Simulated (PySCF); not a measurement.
## How methods differ on the ionisation energy of Rn⁺

Rn⁺ [Xe] 4f14 5d10 6s2 6p5 (2P) → Rn²⁺ [Xe] 4f14 5d10 6s2 6p4 (3P), as a difference of total energies. Computed with PySCF 2.14 in x2c-TZVPPall (11s7p6d3f, 83 functions), with scalar relativity by spin-free X2C-1e. Correlated levels: valence and next inner shell: [Kr] 4d10 4f14 frozen. The calculations carry no spin-orbit coupling.

| method | ionisation energy (eV) |
| --- | --- |
| UHF | 18.863 |
| MP2 (valence and next inner shell) | 19.706 |
| SCS-MP2 (valence and next inner shell) | 19.644 |
| CCSD (valence and next inner shell) | 19.639 |
| CCSD(T) (valence and next inner shell) | 19.680 |

How much does correlation contribute at CCSD(T) (valence and next inner shell)?

19.680 − (18.863) = 0.817 eV, measured against UHF.

Spin-orbit coupling is strong in these open shells (close to jj coupling). The scalar numbers leave it out and a first-order estimate fails, so it can dominate the gap to the real levels.

Errors of the correlated levels include the incompleteness of this basis and the frozen core.

For comparison: 18.99 ± 0.06 eV (theoretical estimate listed by NIST; NIST Atomic Spectra Database, ionization energies).
